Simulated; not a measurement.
Values are calculated unless marked as measured or tabulated.
Question: These are the eigenvalues of the occupied orbitals of an atom or ion with whole-number occupations (eV). Code: a radial shooting solver on a logarithmic mesh with Libxc functionals. Model: scalar-relativistic Kohn-Sham, BLYP, spin-polarised, spherical densities, finite nucleus; Fermi nuclear charge, rms radius of each element as measured or else 0.836 A^(1/3) + 0.57 fm.

1s up: -115125.8
1s down: -115125.5
2s up: -25477.57
2s down: -25452.87
2p up: -22178.06
2p down: -22157.12
3s up: -9689.364
3s down: -9658.544
3p up: -8746.006
3p down: -8715.824
3d up: -8013.374

Which element is it, and in what charge state? The configuration may be excited. Open shells, if any, are filled with parallel spins first.

Answer: Z = 90, thorium, charge +68: Th68+ in [Ar] 3d4. The list shows which subshells hold electrons but not how many an open one holds; the 1s level, -4230.8 hartree, gives Z - s = 92.0 by -(Z - s)^2/2, which with screening and relativity narrows Z to a few neighbours, and the depths of the outer levels then fix element, charge and occupations together.

Timing: the calculation behind this took 0.14 s of wall time on one thread (processor not recorded).
